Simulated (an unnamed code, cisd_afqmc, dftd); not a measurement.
System: H2SiO, charge 0, singlet. H2SiO (SMILES O=[SiH2]).
B3LYP-D3(BJ)/def2-TZVP minimum from the unnamed code:
```
Si
O 1 1.5195
H 1 1.4808 2 124.04
H 1 1.4808 3 111.91 2 180.00
```

Quantity: enthalpy of formation at 298 K (by atomisation, with harmonic B3LYP-D3(BJ) thermal terms and the atoms' measured values of the G2/97 table; no spin-orbit terms), in kcal/mol. Radicals and triplets start from unrestricted determinants; spin-orbit coupling is neglected. Cores are frozen in correlated methods. Rows without X2C or -DK are non-relativistic. AFQMC/CISD: phaseless, guided by CISD from CCSD amplitudes; bars are statistical, one sigma. Outlying blocks are dropped, and bars are widened where a walk drifts. Over all cases where full CI ran beside it in this data, AFQMC minus full CI had a median of +0.1 mEh and passed +0.4 mEh in a tenth of the cases. CBS(X,Y): correlation extrapolated as X^-3, Hartree-Fock from the larger set (Q,5: extrapolated as (X+1)exp(-9√X)). A bracket is a step between two methods taken in the basis named. Functionals run without relativity, which enters their misses. Double hybrids freeze cores in their MP2 part. '+ core + X2C': CCSD(T) terms for core correlation (cc-pwCVTZ, 1s frozen past Ne) and scalar relativity (cc-pVTZ-DK). For partners of very few electrons the exact lower level stands in for a higher one. The T1 diagnostic of H2OSi (O=[SiH2], singlet) reaches 0.025 in the sets run.

| level | program | enthalpy of formation at 298 K (kcal/mol) | difference against the last row |
|---|---|---|---|
| HF/cc-pV(Q+d)Z | unnamed code | 77.4 | 102.9 |
| PBE-D3(BJ)/def2-TZVPD | unnamed code + dftd3 | -26.5 | -1.0 |
| PBE-D4/def2-TZVPD | unnamed code + dftd4 | -26.4 | -0.9 |
| PBE/def2-TZVPD | unnamed code | -25.4 | 0.1 |
| B3LYP-D4/def2-TZVPD | unnamed code + dftd4 | -23.1 | 2.4 |
| B2GP-PLYP-D3(BJ)/def2-TZVPD | unnamed code + dftd3 | -20.6 | 4.9 |
| CCSD(T)/cc-pV(5+d)Z | unnamed code | -23.9 | 1.6 |
| CCSDT(Q)/cc-pV(T+d)Z | unnamed code | -14.6 | 10.9 |
| CCSDT(Q)/cc-pV(Q+d)Z | unnamed code | -21.8 | 3.7 |
| CCSDTQ/cc-pV(D+d)Z | unnamed code | 8.8 | 34.3 |
| AFQMC/CISD/cc-pV(D+d)Z | cisd_afqmc | 8.8 ± 0.3 | 34.3 |
| CCSD(T)/CBS(cc-pV(Q+d)Z,cc-pV(5+d)Z) + [CCSDT(Q) - CCSD(T)]/cc-pV(D+d)Z + core + X2C | unnamed code | -26.4 | -0.9 |
| CCSD(T)/CBS(cc-pV(Q+d)Z,cc-pV(5+d)Z) + [CCSDT(Q) - CCSD(T)]/cc-pV(Q+d)Z + [CCSDTQ - CCSDT(Q)]/cc-pV(D+d)Z + core + X2C | unnamed code | -25.5 | 0.0 |
